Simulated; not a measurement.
Relaxation of Sm(CH2SiH3)3 (C₃H₁₅Si₃Sm) (charge 0, sextet) with UKS PBE0-D4/def2-SVP.

Positions (Å) and forces (eV/Å) at steps 14, 15, 16, 17, 18, 19, 22, 23, 25 of 25:

```xyz
22
step=14 energy=-44867.1365 eV
Sm    0.178   -0.377    0.061   -0.031    0.079    0.049
C     2.529    0.063    0.665    0.047   -0.008    0.008
Si    2.966    0.405   -1.079    0.030    0.045   -0.030
H     2.630    0.943    1.322   -0.003   -0.006   -0.009
H     3.069   -0.794    1.099   -0.006   -0.024    0.016
H     1.703   -0.071   -1.866    0.008    0.003   -0.009
H     3.049    1.852   -1.448    0.000   -0.020   -0.017
H     4.065   -0.359   -1.747   -0.023   -0.018    0.017
C    -0.989    1.715   -0.050   -0.042    0.001   -0.080
Si   -1.410    2.390    1.614   -0.002    0.001    0.227
H    -0.335    2.417   -0.602    0.022    0.015   -0.029
H    -1.909    1.558   -0.645   -0.012   -0.019   -0.047
H    -2.252    1.393    2.367    0.013    0.009   -0.011
H    -0.144    2.550    2.415   -0.012    0.014    0.019
H    -2.140    3.701    1.717    0.021   -0.013   -0.074
C    -1.400   -2.210    0.576   -0.008   -0.027    0.058
Si   -1.622   -2.584   -1.195   -0.024   -0.024   -0.121
H    -0.968   -3.035    1.165    0.011   -0.012    0.007
H    -2.314   -1.832    1.065    0.000    0.004    0.009
H    -2.871   -2.059   -1.828    0.019   -0.006    0.005
H    -0.514   -1.714   -1.886   -0.036   -0.011   -0.001
H    -1.319   -3.951   -1.720    0.028    0.018    0.015
22
step=15 energy=-44867.1494 eV
Sm    0.156   -0.330    0.120   -0.007   -0.034   -0.060
C     2.541    0.033    0.661    0.045    0.063    0.036
Si    2.957    0.338   -1.098    0.011   -0.011   -0.059
H     2.712    0.911    1.312   -0.010   -0.089   -0.069
H     3.041   -0.855    1.088   -0.025    0.023   -0.001
H     1.649   -0.067   -1.859    0.038    0.022    0.056
H     3.126    1.775   -1.485   -0.003   -0.065    0.003
H     3.990   -0.510   -1.781   -0.072    0.046    0.055
C    -1.025    1.757   -0.016   -0.017   -0.023    0.015
Si   -1.460    2.457    1.641   -0.001    0.015    0.067
H    -0.367    2.449   -0.576    0.005    0.016   -0.004
H    -1.937    1.581   -0.620   -0.004    0.001   -0.004
H    -2.304    1.469    2.404    0.014    0.018   -0.012
H    -0.204    2.643    2.453   -0.024   -0.002   -0.006
H    -2.195    3.768    1.696    0.017   -0.027   -0.028
C    -1.362   -2.244    0.569    0.002    0.055    0.002
Si   -1.570   -2.573   -1.218    0.037    0.009   -0.134
H    -0.907   -3.072    1.138    0.007   -0.005   -0.008
H    -2.286   -1.904    1.068    0.016   -0.022   -0.021
H    -2.872   -2.143   -1.830    0.117   -0.049    0.033
H    -0.545   -1.583   -1.894   -0.110   -0.094    0.081
H    -1.137   -3.901   -1.775   -0.037    0.155    0.060
22
step=16 energy=-44867.1544 eV
Sm    0.153   -0.318    0.109   -0.033    0.056    0.039
C     2.542    0.025    0.657    0.065    0.057    0.051
Si    2.957    0.311   -1.104    0.009   -0.041   -0.016
H     2.742    0.901    1.302   -0.028   -0.098   -0.055
H     3.018   -0.876    1.085   -0.021    0.043   -0.006
H     1.624   -0.058   -1.836    0.041    0.001   -0.036
H     3.159    1.738   -1.506    0.008   -0.050    0.001
H     3.953   -0.577   -1.790   -0.077    0.061    0.039
C    -1.039    1.764   -0.002    0.016   -0.040    0.016
Si   -1.475    2.472    1.653   -0.004    0.002    0.012
H    -0.383    2.458   -0.565   -0.001    0.013    0.003
H    -1.950    1.584   -0.606    0.000    0.005    0.012
H    -2.323    1.491    2.418    0.006    0.016   -0.004
H    -0.224    2.667    2.469   -0.017   -0.002   -0.010
H    -2.209    3.783    1.682    0.006   -0.011   -0.004
C    -1.351   -2.240    0.568    0.004    0.030   -0.009
Si   -1.548   -2.561   -1.222   -0.026   -0.031   -0.090
H    -0.874   -3.061    1.130   -0.005    0.001   -0.017
H    -2.286   -1.933    1.068    0.051   -0.008   -0.031
H    -2.863   -2.181   -1.836    0.105   -0.042    0.028
H    -0.567   -1.526   -1.888   -0.059   -0.083    0.038
H    -1.055   -3.863   -1.786   -0.039    0.122    0.041
22
step=17 energy=-44867.1600 eV
Sm    0.146   -0.288    0.106   -0.057   -0.047   -0.011
C     2.540    0.017    0.652    0.039    0.030    0.044
Si    2.955    0.274   -1.112    0.025   -0.050   -0.037
H     2.758    0.894    1.286   -0.015   -0.062   -0.030
H     2.994   -0.891    1.089   -0.024    0.050   -0.013
H     1.618   -0.071   -1.847    0.010    0.007   -0.007
H     3.195    1.687   -1.534    0.008   -0.009    0.004
H     3.922   -0.646   -1.791   -0.031    0.032    0.024
C    -1.058    1.785    0.025    0.017   -0.016    0.002
Si   -1.496    2.498    1.677   -0.011    0.002   -0.020
H    -0.409    2.483   -0.541   -0.007    0.010    0.006
H    -1.970    1.601   -0.577    0.000    0.007    0.012
H    -2.349    1.524    2.443   -0.003    0.002    0.006
H    -0.249    2.697    2.495    0.002    0.002    0.003
H    -2.228    3.809    1.688   -0.003    0.009    0.011
C    -1.328   -2.233    0.553   -0.020    0.005    0.072
Si   -1.526   -2.567   -1.233    0.037    0.038   -0.062
H    -0.833   -3.045    1.113   -0.022    0.017   -0.014
H    -2.268   -1.945    1.055    0.056   -0.016   -0.019
H    -2.845   -2.228   -1.853    0.027   -0.030    0.018
H    -0.578   -1.513   -1.897    0.004    0.008   -0.013
H    -0.989   -3.844   -1.797   -0.030    0.014    0.024
22
step=18 energy=-44867.1627 eV
Sm    0.119   -0.255    0.096    0.130    0.002   -0.010
C     2.522    0.006    0.633   -0.007   -0.026    0.038
Si    2.957    0.216   -1.132   -0.020   -0.013   -0.056
H     2.764    0.886    1.253    0.002   -0.026   -0.004
H     2.943   -0.908    1.091   -0.026    0.064   -0.020
H     1.614   -0.084   -1.875   -0.006    0.008    0.028
H     3.261    1.610   -1.578    0.004   -0.013    0.014
H     3.888   -0.752   -1.791   -0.006    0.007    0.021
C    -1.087    1.815    0.064   -0.002    0.004   -0.013
Si   -1.528    2.536    1.712    0.001    0.000   -0.027
H    -0.447    2.520   -0.505   -0.009   -0.005    0.009
H    -2.001    1.628   -0.535   -0.010    0.014    0.006
H    -2.387    1.573    2.482   -0.013   -0.011    0.010
H    -0.285    2.742    2.532    0.015    0.004    0.011
H    -2.256    3.849    1.706   -0.012    0.017    0.013
C    -1.294   -2.232    0.542   -0.025   -0.001    0.073
Si   -1.474   -2.559   -1.247   -0.069   -0.082   -0.040
H    -0.790   -3.043    1.097   -0.019    0.047   -0.024
H    -2.244   -1.967    1.040    0.042   -0.016   -0.023
H    -2.805   -2.286   -1.868   -0.002    0.018   -0.001
H    -0.569   -1.476   -1.913    0.006    0.030   -0.002
H    -0.900   -3.820   -1.804    0.025   -0.022   -0.004
22
step=19 energy=-44867.1646 eV
Sm    0.125   -0.242    0.085   -0.011   -0.001    0.009
C     2.522    0.012    0.632    0.004   -0.042    0.002
Si    2.956    0.193   -1.137    0.046    0.036   -0.025
H     2.778    0.894    1.242   -0.002   -0.011   -0.004
H     2.928   -0.904    1.099   -0.017    0.050   -0.016
H     1.604   -0.082   -1.875    0.018    0.001    0.017
H     3.294    1.577   -1.594   -0.013   -0.030    0.007
H     3.868   -0.800   -1.784   -0.021    0.000    0.010
C    -1.098    1.823    0.079    0.006   -0.001   -0.016
Si   -1.540    2.547    1.726    0.008   -0.012   -0.006
H    -0.462    2.531   -0.490   -0.006    0.000    0.004
H    -2.014    1.637   -0.517   -0.005    0.006    0.002
H    -2.400    1.587    2.499   -0.008   -0.008    0.005
H    -0.297    2.755    2.546    0.012    0.003    0.009
H    -2.267    3.861    1.719   -0.008    0.011    0.001
C    -1.282   -2.224    0.528   -0.002   -0.011    0.057
Si   -1.464   -2.567   -1.259   -0.045   -0.017   -0.015
H    -0.771   -3.026    1.087   -0.016    0.029   -0.013
H    -2.233   -1.965    1.026    0.026   -0.006   -0.012
H    -2.801   -2.319   -1.878    0.001    0.007    0.000
H    -0.580   -1.467   -1.930    0.013    0.011   -0.008
H    -0.868   -3.823   -1.805    0.023   -0.012   -0.008
22
step=22 energy=-44867.1662 eV
Sm    0.115   -0.217    0.057    0.001   -0.003    0.001
C     2.506    0.026    0.621   -0.003   -0.001   -0.027
Si    2.970    0.163   -1.145   -0.006    0.002    0.023
H     2.760    0.919    1.214    0.001    0.020    0.006
H     2.899   -0.877    1.117    0.006   -0.016    0.006
H     1.619   -0.088   -1.891   -0.007    0.000   -0.002
H     3.355    1.522   -1.628    0.003   -0.001   -0.005
H     3.852   -0.877   -1.756    0.003   -0.003    0.001
C    -1.118    1.843    0.083   -0.007    0.018   -0.009
Si   -1.545    2.541    1.746   -0.005    0.007    0.015
H    -0.496    2.568   -0.481    0.001   -0.006    0.003
H    -2.044    1.668   -0.502    0.005   -0.005    0.002
H    -2.398    1.568    2.513    0.008    0.002   -0.006
H    -0.295    2.741    2.560   -0.006   -0.005   -0.007
H    -2.276    3.854    1.765    0.007   -0.012    0.001
C    -1.274   -2.206    0.520    0.012    0.002   -0.047
Si   -1.451   -2.571   -1.265    0.018    0.010    0.021
H    -0.757   -2.996    1.089    0.012   -0.014    0.009
H    -2.224   -1.949    1.015   -0.028    0.009    0.009
H    -2.791   -2.356   -1.888    0.000   -0.004   -0.002
H    -0.589   -1.458   -1.947   -0.007   -0.007    0.006
H    -0.819   -3.817   -1.798   -0.008    0.006    0.003
22
step=23 energy=-44867.1665 eV
Sm    0.111   -0.208    0.046    0.004    0.007    0.008
C     2.499    0.038    0.619    0.001    0.008   -0.028
Si    2.973    0.152   -1.146    0.001   -0.005    0.030
H     2.747    0.939    1.202   -0.003    0.015   -0.001
H     2.891   -0.858    1.129    0.007   -0.020    0.005
H     1.624   -0.091   -1.898   -0.009   -0.001   -0.002
H     3.377    1.501   -1.645    0.003    0.004   -0.005
H     3.847   -0.906   -1.738   -0.001    0.000    0.001
C    -1.124    1.851    0.080   -0.012    0.022   -0.002
Si   -1.542    2.531    1.753   -0.003    0.007    0.008
H    -0.507    2.584   -0.481    0.001   -0.010    0.004
H    -2.053    1.681   -0.501    0.008   -0.006    0.002
H    -2.388    1.548    2.515    0.007    0.005   -0.007
H    -0.288    2.725    2.562   -0.008   -0.003   -0.008
H    -2.276    3.843    1.790    0.009   -0.016    0.003
C    -1.274   -2.197    0.518    0.011    0.006   -0.060
Si   -1.447   -2.571   -1.267    0.015    0.001    0.025
H    -0.757   -2.982    1.092    0.014   -0.018    0.010
H    -2.226   -1.938    1.009   -0.028    0.009    0.009
H    -2.788   -2.370   -1.894    0.001    0.000   -0.002
H    -0.591   -1.455   -1.954   -0.011   -0.013    0.007
H    -0.806   -3.816   -1.792   -0.007    0.011    0.004
22
step=25 energy=-44867.1671 eV
Sm    0.104   -0.194    0.028    0.012    0.027    0.013
C     2.486    0.068    0.615    0.026    0.001    0.002
Si    2.978    0.134   -1.148    0.009   -0.002    0.021
H     2.715    0.991    1.174   -0.011   -0.020   -0.020
H     2.886   -0.807    1.157   -0.007    0.015   -0.013
H     1.631   -0.102   -1.905   -0.002   -0.003   -0.005
H     3.414    1.460   -1.682   -0.003   -0.012    0.003
H     3.838   -0.958   -1.701   -0.016    0.017    0.010
C    -1.132    1.867    0.072   -0.011    0.016    0.021
Si   -1.535    2.509    1.766    0.002   -0.004   -0.023
H    -0.522    2.610   -0.480   -0.002   -0.010    0.006
H    -2.066    1.702   -0.502    0.007   -0.002    0.002
H    -2.364    1.501    2.514    0.003    0.006   -0.004
H    -0.271    2.687    2.563   -0.004    0.001   -0.003
H    -2.275    3.815    1.845    0.007   -0.014    0.002
C    -1.282   -2.177    0.511   -0.003   -0.005   -0.022
Si   -1.441   -2.571   -1.269   -0.010   -0.015    0.008
H    -0.768   -2.956    1.099   -0.001   -0.001   -0.001
H    -2.239   -1.912    0.991    0.003    0.001   -0.001
H    -2.780   -2.389   -1.907    0.005    0.003    0.000
H    -0.591   -1.457   -1.964   -0.003   -0.008    0.002
H    -0.790   -3.818   -1.776    0.000    0.009    0.002
```

In the def2 sets Sm takes a core potential; there is no spin–orbit coupling. With an open 4f shell the SCF may have ended on a state above the lowest.

The PBE0-D4/def2-SVP relaxation behind this (22 atoms in its input) took 5.1 min of wall time on 4 threads of AMD EPYC 9R45. Launch command: `dft run in.yaml --threads 4 --pin off --events-out ev --progress --plain --max-ram 6963MiB`. The host was shared with other jobs. The program was a development build.
